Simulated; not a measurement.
The gradient vanishes at this geometry of [CH3O2]+ (point group Cs).

```xyz
6

O      1.0172    -0.0718     0.1217
C     -0.2525    -0.2186     0.0382
O     -0.9950     0.7506    -0.3159
H      1.4983    -0.8850     0.4049
H     -0.7651    -1.1644     0.2611
H     -0.5027     1.5892    -0.5099
```
Charge +1, spin multiplicity 1.

Task: A frequency calculation with PBE/def2-TZVP, restricted follows. What does it show?

Result: Minimum. Modes (cm⁻¹): 588, 646, 764, 1041, 1137, 1150 (the lowest ones).
